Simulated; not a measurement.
Values are calculated unless marked as measured or tabulated.
Exchange energies: the exact (Fock) value of the Kohn-Sham orbitals and density-functional approximations, as 100 (|E| - |E exact|)/|E exact|, negative where the magnitude is too small. Species: Ce4+ [Xe]; Xe [Xe]; Bh [Rn] 5f14 6d5 7s2; V5+ [Ar]. Level of theory: non-relativistic Kohn-Sham, exchange-only PBE, spin-polarised, spherical densities, point nucleus (a radial shooting solver on a logarithmic mesh with Libxc functionals). Every spin shell is full or empty, so the densities are truly spherical. Functionals are evaluated on that one density, not self-consistently.

functional           Ce4+        Xe        Bh       V5+
exact (hartree)  -198.540  -178.978  -552.998  -42.0171
LDA                 -4.60     -4.72     -3.33     -7.22
B88                 +0.03     +0.01     +0.05     -0.01
PBEsol              -2.16     -2.22     -1.60     -3.22
revPBE              -0.29     -0.31     -0.27     -0.20
OPTX                +1.38     +1.28     +2.23     +0.25
WC                  -0.81     -0.85     -0.55     -1.42
SOGGA               -2.17     -2.24     -1.60     -3.26
B86b                -0.02     -0.03     -0.03     +0.04
G96                 +0.37     +0.34     +0.47     +0.16
TPSS                -0.34     -0.33     -0.50     +0.12
SCAN                +0.13     +0.14     -0.03     +0.30
MS2                 -0.62     -0.62     -0.69     -0.05
Tao-Mo              -0.83     -0.83     -0.83     -0.31
TASK                -2.17     -2.21     -1.62     -2.85
MVS                 +0.05     +0.05     +0.02     -0.17

Timing: 4 timed runs behind this took 0.12 to 0.37 s of wall time each, on one thread (processor not recorded).
